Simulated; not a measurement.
Consider the redistribution: `Cl[CH2][GeH2][SeH]` + `O[CH2][Zn][F]` → `[OH][GeH2][CH2]Cl` + `[F][Zn][CH2][SeH]`.

Computed with an electronic-structure code on PBE0-D4/def2-TZVP structures; ΔE is electronic, products minus reactants. CCSD(T)/CBS adds triple-zeta CCSD(T) − MP2 to the extrapolated MP2 energy (def2 sets, frozen cores). DFT in def2-TZVPP. B3LYP here is the variant with VWN-RPA as its local correlation; programs differ in this. For Ge, Se outer-core shells are correlated without core-valence functions, which leaves a few kJ/mol of doubt a bond. Scalar relativity is left out up to krypton. Each species was taken in one conformer, which may not be the lowest.

| level | ΔE (kcal/mol) | difference from CCSD(T)/CBS |
| --- | --- | --- |
| PBE-D4 | -5.7 | 5.0 |
| r2SCAN-D4 | -8.0 | 2.7 |
| PBE0-D4 | -7.0 | 3.7 |
| ωB97X-V | -9.4 | 1.3 |
| B2PLYP | -9.7 | 1.0 |
| PBE | -5.8 | 4.9 |
| r2SCAN | -8.1 | 2.6 |
| PBE0 | -7.2 | 3.5 |
| B3LYP | -7.4 | 3.3 |
| SCS-MP2/def2-TZVPP | -12.4 | -1.7 |
| CCSD/def2-TZVPP | -11.2 | -0.5 |
| CCSD(T)/def2-TZVPP | -11.3 | -0.6 |
| HF/def2-QZVPP | -11.2 | -0.5 |
| MP2/def2-QZVPP | -12.3 | -1.6 |
| SCS-MP2/def2-QZVPP | -12.3 | -1.6 |
| HF/CBS(def2) | -11.2 | -0.5 |
| CCSD(T)/CBS | -10.7 | 0 |

Largest T1 diagnostic among the species: 0.016.

From PBE to PBE0 (25 % exact exchange), in def2-TZVPP and without D4, ΔE moves by −1.4 kcal/mol.

CCSD(T)/CBS has its own doubt, a few kJ/mol and more with outer-core shells, so smaller differences from it don't rank the levels.

Wall-clock times of runs on species here (7 to 9 atoms): PBE-D4/def2-TZVPP single point (4 runs), 1.4 to 2.9 s each; r2SCAN-D4/def2-TZVPP single point (4 runs), 2.6 to 6.5 s each; PBE0-D4/def2-TZVP relaxation (4 runs), 11 to 61 s each; CCSD(T)/def2-TZVPP single point (2 runs), 2.1 to 4.3 min each. They ran on 4 threads of Arm Neoverse V1 or Arm Neoverse V2 (where recorded). Some hosts were shared with other jobs. The program was a development build.
